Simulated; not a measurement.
Reactions of `C=C(F)[SiH2]Cl`.

Computed with an electronic-structure code on PBE0-D4/def2-TZVP structures; ΔE is electronic, products minus reactants. CBS: MP2 limit from def2 TZ/QZ plus the TZ coupled-cluster correction, frozen cores. This one scheme is used for every species. def2 core potentials past Kr. For Ag, Se outer-core shells are correlated without core-valence functions, which leaves a few kJ/mol of doubt a bond. Scalar relativity is left out up to krypton. One conformer a species, not always the lowest. Close contacts that the SMILES don't draw, and that count in the energies: Cl···Al 2.70 Å in `[NH2][AlH][CH2]Cl`.

| reaction | CCSD/CBS(def2) (kcal/mol) | CCSD(T)/CBS(def2) (kcal/mol) |
| --- | --- | --- |
| `C=C(F)[SiH2]Cl` + `CBS[SiH2]C` → `C[SiH2]S[SiH2]Cl` + `C=C(F)BC` | -1.0 | -0.8 |
| `C=C(F)[SiH2]Cl` + `O[SiH2][SiH2]Cl` → `O[SiH2][SiH2][SiH2]Cl` + `C=C(F)Cl` | 36.0 | 35.1 |
| `C=C(F)[SiH2]Cl` + `O[SiH2]O` → `O[SiH2]O[SiH2]Cl` + `C=CF` | -30.8 | -30.0 |
| `C=C(F)[SiH2]Cl` + `[AgH]` → `C=C(F)[SiH3]` + `[Cl][Ag]` | -4.4 | -2.7 |
| `C=C(F)[SiH2]Cl` + `[NH2][AlH][CH2]Cl` → `[NH2][AlH][CH2][SiH2]Cl` + `C=C(F)Cl` | -8.5 | -8.8 |
| `C=C(F)[SiH2]Cl` + `CO[SiH2]N` → `CO[SiH2]N[SiH2]Cl` + `C=CF` | -18.9 | -18.7 |
| `C=C(F)[SiH2]Cl` + H₂Se → `Cl[SiH2][SeH]` + `C=CF` | -15.5 | -15.3 |
| `C=C(F)[SiH2]Cl` + `CCS` → `CCS[SiH2]Cl` + `C=CF` | -16.1 | -16.5 |
| `C=C(F)[SiH2]Cl` + `C=CCC[SiH3]` → `[SiH3]CC[SiH2]Cl` + `C=CC(=C)F` | -7.4 | -7.7 |
| `C=C(F)[SiH2]Cl` + `NCN[SiH3]` → `NC[SiH2]Cl` + `C=C(F)N[SiH3]` | -7.0 | -7.0 |

Largest T1 diagnostic: 0.026, for `[AgH]`, so its coupled-cluster energy is less sure.

Wall-clock times of runs on species here (2 to 15 atoms): PBE0-D4/def2-TZVP relaxation (27 runs), 3.6 s to 2 min each on 2 to 4 threads, plus one NVIDIA H100 GPU for 3 of the runs; PBE0-D4/def2-TZVP vibrational analysis (17 runs), 4.5 s to 4.5 min each on 2 to 4 threads. They ran on various AMD EPYC, Arm Neoverse and Intel Xeon processors (where recorded). Some hosts and some GPUs were shared, so the times are rough. The program was a development build.
